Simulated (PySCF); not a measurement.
Compound: C7H14NOP.
Numbering: `[CH:1]#[C:2][CH2:3][P@@:4]([CH3:5])(=[O:6])[N:7]([CH3:8])[CH2:9][CH3:10]` (hydrogens: H11 on C1; H12, H13 on C3; H14, H15, H16 on C5; H17, H18, H19 on C8; H20, H21 on C9; H22, H23, H24 on C10)

Geometry (GFN2-xTB, Å), atoms numbered from 1 in this order:
```xyz
24
C7H14NOP angstrom
C      2.713    1.491   -0.894
C      2.219    0.912    0.031
C      1.623    0.204    1.130
P      0.345   -1.065    0.638
C      1.246   -2.174   -0.514
O     -0.188   -1.750    1.818
N     -0.863   -0.372   -0.290
C     -0.574    0.349   -1.507
C     -2.110   -0.041    0.367
C     -2.157    1.367    0.954
H      3.144    2.006   -1.699
H      1.133    0.897    1.821
H      2.384   -0.349    1.688
H      1.899   -2.793    0.097
H      0.519   -2.813   -1.011
H      1.840   -1.638   -1.248
H      0.333   -0.047   -1.956
H     -1.403    0.212   -2.206
H     -0.431    1.421   -1.342
H     -2.923   -0.168   -0.357
H     -2.242   -0.770    1.169
H     -3.099    1.515    1.476
H     -2.074    2.125    0.178
H     -1.344    1.500    1.665
```

Computed at PBE0/pcSseg-1 (PySCF, non-relativistic), with Q(17O) = −0.0256 b, Q(14N) = 0.02044 b: O6, 17O (I = 5/2): χzz = -4.958 MHz, η = 0.114; N7, 14N (I = 1): χzz = -5.781 MHz, η = 0.104.

Task: Where would the pure quadrupole (NQR) lines of 17O at O6 fall for the rigid, isolated species?

Result: From the eigenvalues of H = χ/[4I(2I − 1)] × [3Iz² − I(I + 1) + η(Ix² − Iy²)], steps between neighbouring levels, labelled as for η = 0: ±1/2↔±3/2 0.754 MHz, ±3/2↔±5/2 1.483 MHz (phosphoryl oxygen).

Task: Find the zero-field quadrupole resonance frequencies of 14N at N7.

Result: From ν± = (3/4)|χ|(1 ± η/3) and ν0 = |χ|η/2: ν+ 4.486 MHz, ν− 4.185 MHz, ν0 0.301 MHz (nitrogen bonded to 2 C and P).

In a crystal, neighbours and librations shift these lines. GFN2-xTB bond lengths can be off by several hundredths of an ångström, more for odd bonds, and the gradients follow them. These gradients aren't converged with respect to the basis.

One conformer stands for the species.

The PBE0/pcSseg-1 NMR shielding run behind this (24 atoms in its input) needed 3.1 min of wall time on one thread (processor not recorded).
